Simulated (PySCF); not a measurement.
Isomers of C6H12BP, from PBE0-D3(BJ)/def2-SVP geometry optimisation, gas phase in PySCF. One conformer each, no zero-point energy, no frequencies.

Question: Which is lowest in electronic energy at this level?
A. `[BH3-:1][P+:2]1([CH2:3][C:4]#[CH:5])[CH2:6][CH2:7][CH2:8]1` with B1–P2–C3–C4 179°, B1–P2–C6–C7 131°, P2–C6–C7–C8 -10°, C6–C7–C8–P2 10°, B1–P2–C8–C7 -132°: A = 2382, B = 1465, C = 1106 MHz, dipole 4.78 D
B. `[BH3-][P+]1(C)C=CCC=C1`: A = 2696, B = 1352, C = 1239 MHz, dipole 6.05 D
C. `[CH3:1][B:2]([CH3:3])[P:4]1[CH:5]=[CH:6][CH2:7][CH2:8]1` with C1–B2–P4–C5 43°, B2–P4–C5–C6 101°, C5–C6–C7–C8 19°, C6–C7–C8–P4 -23°, B2–P4–C8–C7 -89°: A = 2622, B = 1262, C = 1057 MHz, dipole 1.53 D
D. `[BH3-:1][P+:2]1([C:3]#[C:4][CH3:5])[CH2:6][CH2:7][CH2:8]1` with B1–P2–C6–C7 137°, P2–C6–C7–C8 -19°, C6–C7–C8–P2 19°, B1–P2–C8–C7 -137°: A = 2483, B = 1079, C = 880.5 MHz, dipole 5.66 D

Answer: C. That is `CB(C)P1C=CCC1`, 18.4 kcal/mol below the next.

| SMILES | mapped SMILES | E (Eh) | relative (kcal/mol) | relative (kJ/mol) | dipole (D) |
| --- | --- | --- | --- | --- | --- |
| CB(C)P1C=CCC1 | [CH3:1][B:2]([CH3:3])[P:4]1[CH:5]=[CH:6][CH2:7][CH2:8]1 | -601.33457 | 0.0 | 0.0 | 1.53 |
| [BH3-][P+]1(C)C=CCC=C1 | [BH3-:1][P+:2]1([CH3:3])[CH:4]=[CH:5][CH2:6][CH:7]=[CH:8]1 | -601.30526 | 18.4 | 76.9 | 6.05 |
| [BH3-][P+]1(C#CC)CCC1 | [BH3-:1][P+:2]1([C:3]#[C:4][CH3:5])[CH2:6][CH2:7][CH2:8]1 | -601.25260 | 51.4 | 215.2 | 5.66 |
| [BH3-][P+]1(CC#C)CCC1 | [BH3-:1][P+:2]1([CH2:3][C:4]#[CH:5])[CH2:6][CH2:7][CH2:8]1 | -601.24452 | 56.5 | 236.4 | 4.78 |

As drawn, the highest has a four-membered ring, which the lowest lacks.

Cost: 4 timed runs behind this (PBE0-D3(BJ)/def2-SVP geometry optimisation; inputs of 20 atoms) took 2.1 to 5.1 min of wall time each, on one thread of various Arm Neoverse processors. The hosts were shared with other jobs, which can slow a run.
